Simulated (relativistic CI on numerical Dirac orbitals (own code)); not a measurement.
# What each ingredient does to the levels of Ds45+

Base calculation: Dirac-Coulomb-Breit CI, KLI orbitals optimised for each configuration, model QED (radiative potential, 1s self-energy scaled to tabulated hydrogen-like ionisation energies), unscaled Slater integrals.

Configuration list (outside the closed core [Kr] 4d10): 4f14.5s2.5p3, 4f14.5s.5p4, 4f14.5s2.5p2.5d, 4f14.5p5, 4f14.5s2.5p.5d2, 4f14.5s2.5p2.5f, 4f14.5s.5p3.5d, 4f14.5s2.5p2.5g, 4f14.5s2.5p.5f2, 4f14.5s.5p3.5f, 4f14.5p3.5d2, 4f12.5s2.5p5, 4f14.5s2.5p.5d.5f, 4f14.5s.5p3.5g, 4f14.5s2.5p2.6s, 4f14.5p4.5d. Levels of other configurations are missing.

Variants: (1) QED terms removed; (2) one mean potential for all configurations. Shifts of the energy above 4f14.5s2.5p3 2P°_3/2, in eV, for the lowest level and the first level of each name with at least 55 % of one term (blank where a level changes its place among those of its configuration and J or its character, or is not in the variant):

```csv
Level,Base,Δ(1),Δ(2)
4f14.5s2.5p3 2P°_3/2,0.000,0.000,0.000
4f14.5s2.5p3 4S°_3/2,230.745,+0.053,-0.035
4f14.5s2.5p3 2D°_5/2,235.151,+0.055,-0.036
4f14.5s2.5p3 2P°_1/2,241.374,+0.055,-0.036
4f14.5s.5p4 4P_5/2,340.274,+1.660,-0.150
4f14.5s.5p4 2S_1/2,354.539,+1.644,-0.152
4f14.5s2.5p2.5d 4D_1/2,394.382,+0.552,-0.191
4f14.5s2.5p2.5d 2G_9/2,437.933,+0.477,-0.190
4f14.5s2.5p2.5d 2F_7/2,451.716,+0.479,-0.190
4f14.5s.5p4 4P_3/2,574.789,+1.708,-0.120
4f14.5s.5p4 2D_5/2,582.955,+1.707,-0.122
4f14.5s.5p4 2P_1/2,592.292,+1.706,-0.122
```

At this charge energies of transitions that change n are usually good to better than 1 %, and those within a shell (Δn = 0) to a few per cent.

Ionisation energy from the two ground configurations alone: base 1841.73 eV; QED terms removed 1842.12 eV.

LS names give the leading component of a level, which can be under half, so a name can repeat, a term be missing and a line seem to break the LS rules.

Cost: 3 timed runs behind this needed 0.96 to 2 s of wall time each, on one thread (processor not recorded).
